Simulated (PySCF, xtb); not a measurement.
Se(Cl)(Et) (C₂H₅ClSe), SMILES CC[Se]Cl.

The structure is a stationary point at ωB97X-D3(BJ)/def2-SVP. One conformer was computed; it need not be the lowest.

Level of theory: IEF-PCM-ωB97X/def2-SVP (PySCF 2.14.0).

The values are the electrostatic part of the solvation free energy, E(continuum) − E(gas) at the gas-phase geometry, in a cavity of scaled van der Waals radii (PySCF's table); cavitation and dispersion terms are not included. In vacuum the orbital gap is 9.21 eV. The dipole moment in vacuum is 2.36 D.

Q: Estimate the values in water (ε = 78.36), chloroform (ε = 4.71), tetrahydrofuran (ε = 7.43). (Estimate from the structure and the level; the computed values follow.)

A: 
```
solvent              ε  ΔG(elec) (kcal/mol)  dipole (D)  gap (eV)
---------------  -----  -------------------  ----------  --------
water            78.36                 -3.0        3.18      9.29
chloroform        4.71                 -2.1        2.93      9.26
tetrahydrofuran   7.43                 -2.4        3.02      9.27
```

For comparison, GFN2-xTB/ALPB(water) (xtb, at the GFN2-xTB geometry, all terms of that model) gives -0.9 kcal/mol.
